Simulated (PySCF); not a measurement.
Species: C5H6BrF.
SMILES: `C1[C@]2(C[C@@]1(C2)Br)F`

A PySCF run (density fitting, gas phase, GFN2-xTB geometry) gave HOMO -6.69 eV, LUMO -1.10 eV, dipole 0.54 D and E = -2869.114 Eh.

Question: Which of these levels was it?
A. wB97X/6-31G
B. HCTH407/6-31G*
C. LC-wPBE/STO-3G

Answer: B. It is HCTH407/6-31G*. All candidates on this geometry:

| level and settings | kind | basis functions | SCF cycles | E (Eh) | HOMO (eV) | LUMO (eV) | dipole (D) |
| --- | --- | --- | --- | --- | --- | --- | --- |
| HCTH407/6-31G*, level shift 0.2 Eh | GGA | 128 | 11 | -2869.1139 | -6.69 | -1.10 | 0.54 |
| wB97X/6-31G, damping 0.3 at the start, DIIS from the seventh cycle | range-separated hybrid | 93 | 11 | -2867.5672 | -10.27 | 2.32 | 0.11 |
| LC-wPBE/STO-3G | range-separated hybrid | 54 | 10 | -2835.6081 | -8.06 | 6.84 | 0.84 |

The nearest other candidate, by the summed differences of HOMO and LUMO, is wB97X/6-31G: its HOMO differs by -3.58 eV and its LUMO by +3.42 eV. Cycle counts include a coarse-grid stage where the run had one. All basis functions are spherical, in the Pople sets too.

Wall-clock times with 13 atoms in the input: LC-wPBE/STO-3G NMR shielding, 8.1 s; wB97X/6-31G indirect spin-spin coupling, 13 s; TDDFT HCTH407/6-31G*, 17 s. They ran on one thread of AMD EPYC 7R13. The times give a sense of scale, and aren't a controlled comparison. The hosts were shared, so the times are rough.
